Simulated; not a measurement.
Species: Lv. Configuration: [Rn] 5f14 6d10 7s2 7p4 (a chosen configuration; the ground configuration is not known). Method: Dirac Kohn-Sham, LDA (Slater exchange, Perdew-Wang correlation), spin-unpolarised, spherical densities, point nucleus; open shells fill j = l - 1/2 first; computed with a radial shooting solver on a logarithmic mesh with Libxc functionals.

X-ray form factor f0, the Fourier transform of the density (f0(0) = 116):

sin(theta)/lambda (1/angstrom),f0 (electrons)
0.05,114.332
0.1,110.145
0.15,104.828
0.2,99.248
0.25,93.800
0.3,88.658
0.4,79.492
0.5,71.740
0.6,65.146
0.8,54.597
1,46.710
1.25,39.535
1.5,34.288
2,26.507

Time and hardware: the run behind this took 0.34 s on one thread of Arm Neoverse N1. The host was shared with other jobs.
